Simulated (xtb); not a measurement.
Calculation: GFN2-xTB (xtb), CH3–B=B–H run as a singlet. Two electrons share a nearly degenerate pair of B–B π orbitals, so the ground state is probably a triplet, as in HBBH; this run does not test it.

```
xtb start.xyz --ohess tight --gfn 2 --chrg 0 --uhf 0 --iterations 400

# start.xyz
7

B      1.964239    -0.383783    -0.058694
B      0.457413    -0.117791    -0.062970
C     -1.129398     0.199288     0.311818
H      3.021110    -0.503474     0.630421
H     -1.429084     1.096338    -0.273585
H     -1.227145     0.432841     1.377608
H     -1.657135    -0.723419    -0.011857
```

Output:

```
[...]
          ...................................................

 iter      E             dE          RMSdq      gap      omega  full diag
   1     -6.6153251 -0.661533E+01  0.551E-05    0.15       0.0  T
   2     -6.6153251  0.513811E-11  0.465E-05    0.15     812.5  T
   3     -6.6153251 -0.726441E-11  0.309E-05    0.15    1224.3  T

   *** convergence criteria satisfied after 3 iterations ***

         #    Occupation            Energy/Eh            Energy/eV
      -------------------------------------------------------------
         1        2.0000           -0.5605153             -15.2524
         2        2.0000           -0.4538477             -12.3498
         3        2.0000           -0.4518260             -12.2948
         4        2.0000           -0.4511705             -12.2770
         5        2.0000           -0.4318711             -11.7518
         6        2.0000           -0.3908999             -10.6369
         7        1.8881           -0.2949469              -8.0259 (HOMO)
         8        0.1119           -0.2895784              -7.8798 (LUMO)
         9                         -0.1114016              -3.0314
        10                         -0.1058784              -2.8811
        11                          0.1612848               4.3888
        12                          0.2276123               6.1936
       ...                                ...                  ...
        16                          1.1696578              31.8280
      -------------------------------------------------------------
                  HL-Gap            0.0053686 Eh            0.1461 eV
             Fermi-level           -0.2922626 Eh           -7.9529 eV


         :::::::::::::::::::::::::::::::::::::::::::::::::::::
         ::                     SUMMARY                     ::
         :::::::::::::::::::::::::::::::::::::::::::::::::::::
         :: total energy              -6.506979737749 Eh    ::
         :: gradient norm              0.000251407256 Eh/a0 ::
         :: HOMO-LUMO gap              0.146086926009 eV    ::
         ::.................................................::
         :: SCC energy                -6.615325171857 Eh    ::
         :: -> isotropic ES            0.026284390795 Eh    ::
         :: -> anisotropic ES          0.002587018508 Eh    ::
         :: -> anisotropic XC         -0.003681905620 Eh    ::
         :: -> dispersion             -0.002350377018 Eh    ::
         :: repulsion energy           0.108345434108 Eh    ::
         :: add. restraining           0.000000000000 Eh    ::
         :: total charge              -0.000000000000 e     ::
         :::::::::::::::::::::::::::::::::::::::::::::::::::::

           -------------------------------------------------
          |                Numerical Hessian                |
           -------------------------------------------------
step length          :   0.00500
SCC accuracy         :   0.30000
Hessian scale factor :   1.00000
frozen atoms in %    :   0.00000    0
RMS gradient         :   0.00025
estimated CPU  time      0.00 min
estimated wall time      0.00 min

writing file <hessian>.

 projected vibrational frequencies (cm⁻¹)
eigval :       -0.00    -0.00    -0.00     0.00     0.00     0.00
eigval :      173.81   234.27   480.17   564.91   684.01   735.53
eigval :      809.78  1378.05  1440.04  1487.57  1596.95  2772.66
eigval :     2951.78  2958.83  2979.88
           -------------------------------------------------
          |                Property Printout                |
           -------------------------------------------------

    * Orbital Energies and Occupations

         #    Occupation            Energy/Eh            Energy/eV
      -------------------------------------------------------------
         1        2.0000           -0.5605152             -15.2524
         2        2.0000           -0.4538477             -12.3498
         3        2.0000           -0.4518258             -12.2948
         4        2.0000           -0.4511704             -12.2770
         5        2.0000           -0.4318711             -11.7518
         6        2.0000           -0.3908999             -10.6369
         7        1.8881           -0.2949470              -8.0259 (HOMO)
         8        0.1119           -0.2895784              -7.8798 (LUMO)
         9                         -0.1114016              -3.0314
        10                         -0.1058783              -2.8811
        11                          0.1612849               4.3888
        12                          0.2276125               6.1937
        13                          0.2459623               6.6930
        14                          0.2521025               6.8601
        15                          0.3925005              10.6805
        16                          1.1696578              31.8280
      -------------------------------------------------------------
                  HL-Gap            0.0053686 Eh            0.1461 eV
             Fermi-level           -0.2922627 Eh           -7.9529 eV

     #   Z          covCN         q      C6AA      α(0)
     1   5 B        1.922     0.088    41.210    13.510
     2   5 B        1.881     0.110    40.639    13.423
     3   6 C        3.675    -0.180    24.283     7.061
     4   1 H        0.943    -0.111     5.967     3.819
     5   1 H        0.924     0.026     2.650     2.546
     6   1 H        0.924     0.042     2.421     2.433
     7   1 H        0.924     0.026     2.646     2.544

 Mol. C6AA /au·bohr⁶  :        613.983264
 Mol. C8AA /au·bohr⁸  :      17271.965426
 Mol. α(0) /au        :         45.336084

Wiberg/Mayer (AO) data.
largest (>0.10) Wiberg bond orders for each atom

 ---------------------------------------------------------------------------
     #   Z sym  total        # sym  WBO       # sym  WBO       # sym  WBO
 ---------------------------------------------------------------------------
     1   5 B    2.879 --     2 B    1.856     4 H    0.982
     2   5 B    3.007 --     1 B    1.856     3 C    1.076
     3   6 C    3.960 --     2 B    1.076     5 H    0.967     7 H    0.967
                             6 H    0.940
     4   1 H    0.988 --     1 B    0.982
     5   1 H    0.996 --     3 C    0.967
     6   1 H    0.994 --     3 C    0.940
     7   1 H    0.996 --     3 C    0.967
 ---------------------------------------------------------------------------

Topologies differ in total number of bonds
Writing topology from bond orders to xtbtopo.mol

molecular dipole:
                 x           y           z       tot (Debye)
 q only:       -0.121       0.028       0.034
   full:       -0.332       0.069       0.068       0.878
molecular quadrupole (traceless):
                xx          xy          yy          xz          yz          zz
 q only:       -2.639       0.691       1.191      -0.231       0.059       1.448
  q+dip:        1.330      -0.394      -0.703      -0.402       0.086      -0.627
   full:       -2.111       0.211      -0.822      -0.350       0.663       2.933

           -------------------------------------------------
          |                Geometry Summary                 |
           -------------------------------------------------

      molecular mass/u    :       37.6645550
   center of mass at/Å    :        0.3121487      -0.0564040       0.2557764
  moments of inertia/u·Å² :        0.3090601E+01   0.7163924E+02   0.7167547E+02
rotational constants/cm⁻¹ :        0.5454484E+01   0.2353128E+00   0.2351939E+00

 * 6 selected distances

     #   Z          #   Z                                           value/Å
     1   5 B        2   5 B                                       1.4750943
     2   5 B        3   6 C                                       1.5513918 (max)
     1   5 B        4   1 H                                       1.1571057
     3   6 C        5   1 H                                       1.0919155 (min)
     3   6 C        6   1 H                                       1.0934561
     3   6 C        7   1 H                                       1.0919576

 * 4 distinct bonds (by element types)

   Z      Z             #   av. dist./Å        max./Å        min./Å
   1 H    5 B           1     1.1571057     1.1571057     1.1571057
   5 B    5 B           1     1.4750943     1.4750943     1.4750943
   1 H    6 C           3     1.0924431     1.0934561     1.0919155
   5 B    6 C           1     1.5513918     1.5513918     1.5513918

           -------------------------------------------------
          |               Frequency Printout                |
           -------------------------------------------------
 projected vibrational frequencies (cm⁻¹)
eigval :       -0.00    -0.00    -0.00     0.00     0.00     0.00
eigval :      173.81   234.27   480.17   564.91   684.01   735.53
eigval :      809.78  1378.05  1440.04  1487.57  1596.95  2772.66
eigval :     2951.78  2958.83  2979.88
 reduced masses (amu)
   1:  2.45   2:  8.70   3: 10.04   4:  9.30   5:  8.86   6:  9.24   7:  6.82   8:  8.12
   9:  4.22  10:  2.88  11:  4.72  12:  4.58  13:  9.40  14:  2.92  15:  1.37  16:  1.74
Molecule has the following symmetry elements: (sigma)
It seems to be the Cs point group
  17: 10.32  18:  2.14  19:  2.00  20:  1.91  21:  1.28
 IR intensities (km·mol⁻¹)
   1:  0.38   2:  0.37   3:  0.01   4:  0.28   5:  0.08   6:  0.20   7: 14.94   8:  0.41
   9: 80.14  10:  1.12  11: 37.96  12: 93.92  13: 35.18  14: 14.64  15:  7.87  16:  4.00
  17: 68.62  18:146.52  19: 82.98  20: 37.91  21: 28.63
 Raman intensities (Ä⁴*amu⁻¹)
   1:  0.00   2:  0.00   3:  0.00   4:  0.00   5:  0.00   6:  0.00   7:  0.00   8:  0.00
   9:  0.00  10:  0.00  11:  0.00  12:  0.00  13:  0.00  14:  0.00  15:  0.00  16:  0.00
  17:  0.00  18:  0.00  19:  0.00  20:  0.00  21:  0.00
 output can be read by thermo (or use thermo option).
 writing <g98.out> molden fake output.
 recommended (thermochemical) frequency scaling factor: 1.0
           -------------------------------------------------
          |             Thermodynamic Functions             |
           -------------------------------------------------

cs  symmetry found (for desy threshold:  0.10E+00) used in thermo

          ...................................................
          :                      SETUP                      :
          :.................................................:
          :  # frequencies                          15      :
          :  # imaginary freq.                       0      :
          :  linear?                             false      :
          :  only rotor calc.                    false      :
          :  symmetry                               cs      :
          :  rotational number                       1      :
          :  scaling factor                  1.0000000      :
          :  rotor cutoff                   50.0000000 cm⁻¹ :
          :  imag. cutoff                  -20.0000000 cm⁻¹ :
          :.................................................:

    mode    ω/cm⁻¹     T·S(HO)/kcal·mol⁻¹    T·S(FR)/kcal·mol⁻¹   T·S(vib)
   ------------------------------------------------------------------------
       1    173.81    -0.71373 ( 99.32%)    -0.68686 (  0.68%)    -0.71355
       2    234.27    -0.55038 ( 99.79%)    -0.59858 (  0.21%)    -0.55048
   ------------------------------------------------------------------------

   temp. (K)  partition function   enthalpy   heat capacity  entropy
                                   cal/mol     cal/K/mol   cal/K/mol   J/K/mol
 298.15  VIB   3.38                 1159.918      8.654      6.311
         ROT  0.962E+04              888.752      2.981     21.208
         INT  0.325E+05             2048.670     11.634     27.518
         TR   0.224E+27             1481.254      4.968     36.791
         TOT                        3529.9239    16.6026    64.3092   269.0696

       T/K    H(0)-H(T)+PV         H(T)/Eh          T*S/Eh         G(T)/Eh
   ------------------------------------------------------------------------
    298.15    0.562529E-02    0.540323E-01    0.305554E-01    0.234770E-01
   ------------------------------------------------------------------------

         :::::::::::::::::::::::::::::::::::::::::::::::::::::
         ::                  THERMODYNAMIC                  ::
         :::::::::::::::::::::::::::::::::::::::::::::::::::::
         :: total free energy          -6.483502770670 Eh   ::
         ::.................................................::
         :: total energy               -6.506979737740 Eh   ::
         :: zero point energy           0.048407039806 Eh   ::
         :: G(RRHO) w/o ZPVE           -0.024930072735 Eh   ::
         :: G(RRHO) contrib.            0.023476967070 Eh   ::
         :::::::::::::::::::::::::::::::::::::::::::::::::::::

optimized geometry written to: xtbopt.xyz

           -------------------------------------------------
          | TOTAL ENERGY               -6.506979737740 Eh   |
          | TOTAL ENTHALPY             -6.452947406195 Eh   |
          | TOTAL FREE ENERGY          -6.483502770670 Eh   |
          | GRADIENT NORM               0.000251448429 Eh/α |
          | HOMO-LUMO GAP               0.146087420090 eV   |
           -------------------------------------------------

------------------------------------------------------------------------
```

Cost: about 0.12 core-seconds (a rough figure).
